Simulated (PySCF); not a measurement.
# From a computed spectrum to the compound

A species of 7 atoms with charge -1 has these harmonic modes (PBE0, small Gaussian bases with core potentials, PySCF 2.14.0):

| cm⁻¹ | km/mol | symmetry |
| --- | --- | --- |
| 35 | 42.9 | a2'' |
| 40 | 18.4 | e' |
| 40 | 18.4 | e' |
| 53 | 0.0 | e'' |
| 53 | 0.0 | e'' |
| 63 | 27.6 | a2'' |
| 74 | 0.0 | a2' |
| 112 | 2.3 | e' |
| 112 | 2.3 | e' |
| 287 | 0.0 | a1' |
| 293 | 145.2 | e' |
| 293 | 145.2 | e' |
| 2179 | 267.7 | e' |
| 2179 | 267.7 | e' |
| 2185 | 0.0 | a1' |

Q: Which species is it, and in which structure?

A: [Eu(NC)3]− (singlet in the valence; each metal's 4f electrons, 7 of them, lie in its core potential, out of spins and levels):
```xyz
7

Eu    0.0000    0.0000    0.0000
N     2.4654    0.0000    0.0000
C     3.6454    0.0000    0.0000
N    -1.2327    2.1351    0.0000
C    -1.8227    3.1570    0.0000
N    -1.2327   -2.1351    0.0000
C    -1.8227   -3.1570    0.0000
```
Ideal gas at 298.15 K and 1 bar: S = 491.5 J/(mol K), Cp = 128.7 J/(mol K), H − H(0 K) = 32.4 kJ/mol (rigid rotor, harmonic modes, spin degeneracy alone, that of the 4f electrons in the core included; the modes under 60 cm⁻¹ make these uncertain). An lcecp potential fixes the number of 4f electrons, so in runs with it no electron can move into or out of that shell.
 This is one of several that fit.

Timing: the PySCF run behind this (7 atoms in its input) took 41 s (wall time) on 2 threads of Arm Neoverse V2. The host was shared with other jobs, which can slow a run.
